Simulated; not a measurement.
Mulliken charges of CH₆AlClSi (`[SiH3][CH2][AlH][Cl]`) from r2SCAN/def2-TZVPP (PBE0-D4/def2-TZVP geometry).

```
atom   x (Å)   y (Å)   z (Å)  charge (e)
 Si1  -0.851   1.172   0.163       0.250
  C2  -0.052  -0.438   0.677      -0.381
 Al3   1.246  -1.112  -0.589       0.584
 Cl4   0.540  -2.212  -2.235      -0.273
  H5  -1.620   0.985  -1.096      -0.063
  H6  -1.772   1.700   1.206      -0.075
  H7   0.196   2.203  -0.090      -0.076
  H8   0.439  -0.286   1.645       0.090
  H9  -0.847  -1.181   0.809       0.092
 H10   2.803  -0.883  -0.486      -0.149
```

Problem. By hand: the dipole of these point charges (1 e Å = 4.8032 D).

Solution. Σ q r = (0.151, 0.055, 0.329) e Å, of length 0.366 e Å = 1.76 D.

Problem. How does the dipole of the full density compare? (Best estimate.)

Solution. The calculation gave: (0.022, 0.026, 0.373) e Å, 1.80 D; the point charges give 0.98 times that, at 22° from its direction.

Point charges leave out the atoms' own dipoles, such as those of lone pairs, and Mulliken's split depends on the basis, so the two needn't agree.

Wall-clock times of runs on this molecule (10 atoms): PBE0-D4/def2-TZVPP single point, 8.5 s; PBE0-D4/def2-TZVP relaxation, 1.9 min; PBE0-D4/def2-TZVP vibrational analysis, 5.2 min. They ran on 2 threads of Intel Xeon Platinum 8259CL. The hosts were shared, so the times are rough. The program was a development build.
